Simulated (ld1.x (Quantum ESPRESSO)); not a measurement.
iron (Fe) RRKJ: all-electron and pseudo phase curves

* Element: iron
* Generator: ld1.x (Quantum ESPRESSO) 7.5
* Type: norm-conserving RRKJ (Kleinman–Bylander form)
* Functional: PBE
* Relativity: scalar-relativistic
* Frozen core: [Ar]
* Valence charge: 8
* Reference configuration: 3d6 4s2 4p0
* Partial waves: 4p (bound, empty): rc 2.95 bohr; 3d (bound): rc 1.45 bohr; 4s (bound): rc 2.45 bohr
* Local potential: the s channel
* Core correction: Bessel-smoothed model core inside 1.10 bohr

The phase is arctan(r·u′/u) with u = r·R(r), unwrapped; energies in Ry, scanned from -3 to 5 Ry. A pole is an energy at which the radial function vanishes at the test radius. The pseudo phase is shifted by a multiple of π to meet the all-electron one at the reference energy, and phase errors are pseudo minus all-electron; the curves can meet again beyond the range given. Levels narrower than the energy grid can be missing from the lists of poles.

Q: For each channel, where are the poles, and over which energies does the pseudopotential scatter like the atom?

A:

```csv
channel,radius (bohr),reference energy (Ry),"poles, all-electron","poles, pseudo",unbroken range about the reference energy with phases within 0.05 rad,phase error 1 Ry above the reference energy (rad)
s,3.19,-0.39,0.42,"0.41, 4.39",below 1.6,-0.005
p,3.19,-0.10,1.18,1.18,below 3.0,-0.001
d,3.19,-0.55,"-0.51, 2.56","-0.51, 3.11",below 0.4,+0.057
```

Phases in the d channel:

```json
{"E (Ry)": "-3.00", "all-electron": "1.393", "pseudo": "1.393"}
{"E (Ry)": "-2.76", "all-electron": "1.386", "pseudo": "1.386"}
{"E (Ry)": "-2.52", "all-electron": "1.378", "pseudo": "1.378"}
{"E (Ry)": "-2.28", "all-electron": "1.368", "pseudo": "1.369"}
{"E (Ry)": "-2.04", "all-electron": "1.357", "pseudo": "1.357"}
{"E (Ry)": "-1.80", "all-electron": "1.343", "pseudo": "1.344"}
{"E (Ry)": "-1.56", "all-electron": "1.327", "pseudo": "1.327"}
{"E (Ry)": "-1.32", "all-electron": "1.305", "pseudo": "1.306"}
{"E (Ry)": "-1.08", "all-electron": "1.272", "pseudo": "1.274"}
{"E (Ry)": "-0.84", "all-electron": "1.206", "pseudo": "1.209"}
{"E (Ry)": "-0.60", "all-electron": "0.383", "pseudo": "0.392"}
{"E (Ry)": "-0.36", "all-electron": "-1.799", "pseudo": "-1.794"}
{"E (Ry)": "-0.12", "all-electron": "-1.906", "pseudo": "-1.896"}
{"E (Ry)": "0.12", "all-electron": "-2.000", "pseudo": "-1.981"}
{"E (Ry)": "0.36", "all-electron": "-2.138", "pseudo": "-2.096"}
{"E (Ry)": "0.60", "all-electron": "-2.393", "pseudo": "-2.290"}
{"E (Ry)": "0.84", "all-electron": "-2.940", "pseudo": "-2.671"}
{"E (Ry)": "1.08", "all-electron": "-3.726", "pseudo": "-3.349"}
{"E (Ry)": "1.32", "all-electron": "-4.195", "pseudo": "-3.954"}
{"E (Ry)": "1.56", "all-electron": "-4.414", "pseudo": "-4.266"}
{"E (Ry)": "1.80", "all-electron": "-4.533", "pseudo": "-4.428"}
{"E (Ry)": "2.04", "all-electron": "-4.608", "pseudo": "-4.524"}
{"E (Ry)": "2.28", "all-electron": "-4.662", "pseudo": "-4.588"}
{"E (Ry)": "2.52", "all-electron": "-4.705", "pseudo": "-4.634"}
{"E (Ry)": "2.76", "all-electron": "-4.742", "pseudo": "-4.670"}
{"E (Ry)": "3.00", "all-electron": "-4.777", "pseudo": "-4.700"}
{"E (Ry)": "3.24", "all-electron": "-4.812", "pseudo": "-4.726"}
{"E (Ry)": "3.48", "all-electron": "-4.852", "pseudo": "-4.750"}
{"E (Ry)": "3.72", "all-electron": "-4.901", "pseudo": "-4.772"}
{"E (Ry)": "3.96", "all-electron": "-4.968", "pseudo": "-4.795"}
{"E (Ry)": "4.20", "all-electron": "-5.077", "pseudo": "-4.820"}
{"E (Ry)": "4.44", "all-electron": "-5.288", "pseudo": "-4.847"}
{"E (Ry)": "4.68", "all-electron": "-5.818", "pseudo": "-4.879"}
{"E (Ry)": "4.92", "all-electron": "-6.782", "pseudo": "-4.920"}
```

Timing: the run behind this needed 1.4 s (wall time) on one thread (processor not recorded).
